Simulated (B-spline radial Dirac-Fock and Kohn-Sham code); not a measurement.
**Magnetic form factor of the 5f shell of Bk⁴⁺**

System: the Bk⁴⁺ ion in the configuration [Rn] 5f7, inside a Watson sphere of charge -4 and radius 2.4 Å (a model of the Madelung potential; inside it an electron's potential energy is raised by 24.0 eV).

Input file task.json (cfg lists n, l and occupation; rrms is the nuclear radius in fm):

```json
{"items": [{
  "Z": 97,
  "q": 4,
  "cfg": [[1, 0, 2], [2, 0, 2], [2, 1, 6], [3, 0, 2], [3, 1, 6], [3, 2, 10], [4, 0, 2], [4, 1, 6], [4, 2, 10], [4, 3, 14], [5, 0, 2], [5, 1, 6], [5, 2, 10], [5, 3, 7], [6, 0, 2], [6, 1, 6]],
  "A": 247,
  "rrms": 5.8153,
  "watson": [-4, 2.4],
  "do": ["scatter"],
  "s": [0.0, 0.05, 0.1, 0.15, 0.2, 0.25, 0.3, 0.35, 0.4, 0.45, 0.5, 0.6, 0.7, 0.8, 0.9, 1.0, 1.1, 1.2, 1.4, 1.6, 1.8, 2.0, 2.5, 3.0, 3.5, 4.0, 5.0, 6.0],
  "pz": [0, 0.1, 0.2, 0.3, 0.4, 0.5, 0.6, 0.8, 1.0, 1.2, 1.4, 1.6, 1.8, 2.0, 2.5, 3.0, 4.0, 5.0, 7.0, 10.0, 15.0, 20.0, 30.0, 40.0, 60.0, 100.0],
  "hv_scatter": [1000, 2000, 5000, 10000, 17479.3, 20000, 500000, 1000000]
}]}
```

Launch: `python xray_run.py task.json out`

Method: relativistic Hartree-Fock (Dirac-Fock) wave functions, averaged over the configuration. Computed with an atomic code on a B-spline grid. ⟨j_K⟩ is the integral of the 5f radial density with the spherical Bessel function j_K(4πsr), s = sin θ/λ.

Hund's rules give S = 7/2, L = 0, J = 7/2 for 5f7, so g = 2.000, and the dipole approximation is F = ⟨j0⟩ + C₂⟨j2⟩ with C₂ = (2 − g)/g = 0.000.

```
s (Å⁻¹)     ⟨j0⟩     ⟨j2⟩    ⟨j4⟩    ⟨j6⟩  F (dipole)
      0   1.0000   0.0000  0.0000  0.0000      1.0000
   0.05   0.9738   0.0104  0.0000  0.0000      0.9738
    0.1   0.8997   0.0391  0.0007  0.0000      0.8997
   0.15   0.7895   0.0796  0.0033  0.0001      0.7895
    0.2   0.6587   0.1236  0.0090  0.0005      0.6587
   0.25   0.5228   0.1635  0.0184  0.0015      0.5228
    0.3   0.3941   0.1941  0.0310  0.0035      0.3941
   0.35   0.2809   0.2129  0.0458  0.0068      0.2809
    0.4   0.1871   0.2197  0.0613  0.0114      0.1871
   0.45   0.1135   0.2160  0.0761  0.0173      0.1135
    0.5   0.0589   0.2040  0.0890  0.0241      0.0589
    0.6  -0.0037   0.1648  0.1063  0.0387     -0.0037
    0.7  -0.0237   0.1189  0.1115  0.0522     -0.0237
    0.8  -0.0207   0.0768  0.1064  0.0622     -0.0207
    0.9  -0.0085   0.0435  0.0943  0.0680     -0.0085
      1   0.0051   0.0200  0.0786  0.0694      0.0051
    1.1   0.0162   0.0055  0.0619  0.0671      0.0162
    1.2   0.0235  -0.0021  0.0462  0.0622      0.0235
    1.4   0.0274  -0.0041  0.0213  0.0477      0.0274
    1.6   0.0226   0.0014  0.0065  0.0322      0.0226
```

Radial moments of the shell: ⟨r²⟩ = 1.441, ⟨r⁴⟩ = 3.830, ⟨r⁶⟩ = 17.44 in powers of bohr.
